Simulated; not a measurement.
Consider the ligand exchange at the Al–C bond: `[F][AlH][CH2]CCl` + silanol → `[F][AlH][O][SiH3]` + `CCCl`.

Program: an electronic-structure code. Geometries: PBE0-D4/def2-TZVP. ΔE: electronic, gas phase. CBS: MP2 limit from def2 TZ/QZ plus the TZ coupled-cluster correction, frozen cores. This one scheme is used for every species. Functionals use def2-TZVPP. HSE06 is defined as in plane-wave codes. Each species was taken in one conformer, which may not be the lowest.

CCSD(T)/CBS gives -173.1 kJ/mol.

Task: Another level gave -180.4 kJ/mol. Which?
A. r2SCAN/def2-TZVPP
B. revPBE/def2-TZVPP
C. SCS-MP2/def2-TZVPP
D. HSE06/def2-TZVPP

Result: C. SCS-MP2/def2-TZVPP -180.4, HSE06 -163.7, revPBE -157.6, r2SCAN -171.7 kJ/mol.

Largest T1 diagnostic among the species: 0.012.

From PBE to PBE0 (25 % exact exchange), in def2-TZVPP and without D4, ΔE moves by −6.7 kJ/mol. Leaving LDA and LC-ωPBE aside and taking each functional with its dispersion term where it has one, the values, not all of them listed here, spread over 27.9 kJ/mol, from BHLYP-D4 to revPBE-D4. In def2-TZVPP, CCSD(T) changes the Hartree–Fock value by +20.2 kJ/mol (the triples alone add +3.4 kJ/mol) and MP2 changes it by +18.6 kJ/mol.

CCSD(T)/CBS has its own doubt, a few kJ/mol and more with outer-core shells, so smaller differences from it don't rank the levels.

Wall times of runs on species here (6 to 10 atoms): PBE-D4/def2-TZVPP single point (4 runs), 1.1 to 3 s each; PBE0-D4/def2-TZVP vibrational analysis (4 runs), 22 s to 2.7 min each. They ran on 2 to 4 threads of various AMD EPYC, Arm Neoverse and Intel Xeon processors (where recorded). Some hosts were shared, and the program was a development build.
